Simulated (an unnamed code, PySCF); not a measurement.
System: F3, net charge -1, singlet state. It need not be the lowest isomer of its formula. 
Coordinates optimised at B3LYP-D3(BJ)/def2-TZVP (unnamed code):
```xyz
3

F      0.0000     0.0000    -1.7282
F      0.0000     0.0000     0.0000
F      0.0000     0.0000     1.7282
```
Charge -1, spin multiplicity 1.

Total electronic energies in hartree. Correlated levels leave the core frozen unless marked. Spin-orbit coupling is left out. No relativistic terms. CBS marks a two-point X^-3 extrapolation of the correlation energy; Hartree-Fock from the larger set. [CCSD(T)-MP2]/basis is that difference in the basis named. The program attaches cautions to a run behind MP2/cc-pVDZ: other roots.

The Hartree-Fock reference is unstable (checked in the largest basis), which strains HF and MP2. The T1 diagnostic of CCSD in the largest basis is 0.030, which is high, so the coupled-cluster rows are less sure than usual.

| level | program | energy (Eh) |
|---|---|---|
| HF/def2-TZVPD | PySCF | -298.20179 |
| HF-D4/def2-TZVPD | PySCF + dftd4 | -298.20442 |
| RI-HF/cc-pVTZ | unnamed code | -298.17219 |
| TPSS-D3(BJ)/def2-TZVPD | PySCF + dftd3 | -299.58889 |
| TPSSh-D4/def2-TZVPD | PySCF + dftd4 | -299.54107 |
| PW6B95-D3(BJ)/def2-TZVPD | PySCF + dftd3 | -299.83974 |
| PW6B95-D4/def2-TZVPD | PySCF + dftd4 | -299.84008 |
| M06-2X/def2-TZVPD | PySCF | -299.39668 |
| HSE06-D4/def2-TZVPD | unnamed code + dftd4 | -299.23792 |
| CAM-B3LYP-D4/def2-TZVPD | unnamed code + dftd4 | -299.47155 |
| B2PLYP-D3(BJ)/def2-TZVPD | unnamed code + dftd3 | -299.39357 |
| MP2/cc-pVDZ | unnamed code | -298.70877 |
| SCS-MP2/cc-pwCVTZ | unnamed code | -299.02444 |
| CCSD(T)/aug-cc-pVDZ | unnamed code | -298.86060 |
| RI-MP2/CBS(aug-cc-pVTZ,aug-cc-pVQZ)+[CCSD(T)-MP2]/aug-cc-pVTZ | unnamed code | -299.2277 |

Totals of different functionals don't rank their quality; only differences between species are comparable.
